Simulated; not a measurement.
Values are calculated unless marked as measured or tabulated.
Q: All-electron atom: Md XXV in [Xe] 4f14 5d7 6s2 (not the ground configuration). Level of theory: Dirac Kohn-Sham, PBE, spin-unpolarised, spherical densities, finite nucleus; open shells are shared between the two j in proportion to 2j + 1; Fermi nuclear charge, rms radius 5.89 fm (estimated from 0.836 A^(1/3) + 0.57 fm) (a radial shooting solver on a logarithmic mesh with Libxc functionals). Some entries of the table are withheld. Estimate them.

orbital,occ.,eigenvalue (eV),<r> (bohr),r(max) (bohr)
1s1/2,2,-146388.6,0.01181,0.006779
2s1/2,2,-28867.15,0.04866,0.04184
2p1/2,2,(1),0.03877,0.02891
2p3/2,4,(2),0.05031,0.03909
3s1/2,2,-7957.544,0.1273,0.1188
3p1/2,2,-7547.681,0.1188,0.1092
3p3/2,4,-6093.109,0.1394,0.1291
3d3/2,4,-5448.802,0.1195,0.09853
3d5/2,6,-5171.487,0.1254,0.1037
4s1/2,2,-2574.522,(3),0.2629
4p1/2,2,-2382.357,(4),0.2578
4p3/2,4,-1982.382,(5),0.2951
4d3/2,4,-1679.418,0.3017,0.2813
4d5/2,6,-1608.427,0.3126,0.2915
4f5/2,6,-1210.590,0.2934,0.2420
4f7/2,8,-1190.515,0.2985,0.2463
5s1/2,2,-1031.965,0.5404,0.5270
5p1/2,2,-949.4705,0.5515,0.5351
5p3/2,4,-833.5696,0.6173,0.6020
5d3/2,2.8,-707.9616,0.6474,0.6243
5d5/2,4.2,-688.4964,0.6653,0.6427
6s1/2,2,-537.6373,0.9577,0.9648

A: 
(1) 2p1/2 eigenvalue (eV): -27993.58
(2) 2p3/2 eigenvalue (eV): -21835.84
(3) 4s1/2 <r> (bohr): 0.2737
(4) 4p1/2 <r> (bohr): 0.2703
(5) 4p3/2 <r> (bohr): 0.3088

The calculation behind this needed 0.16 s of wall time on one thread (processor not recorded).
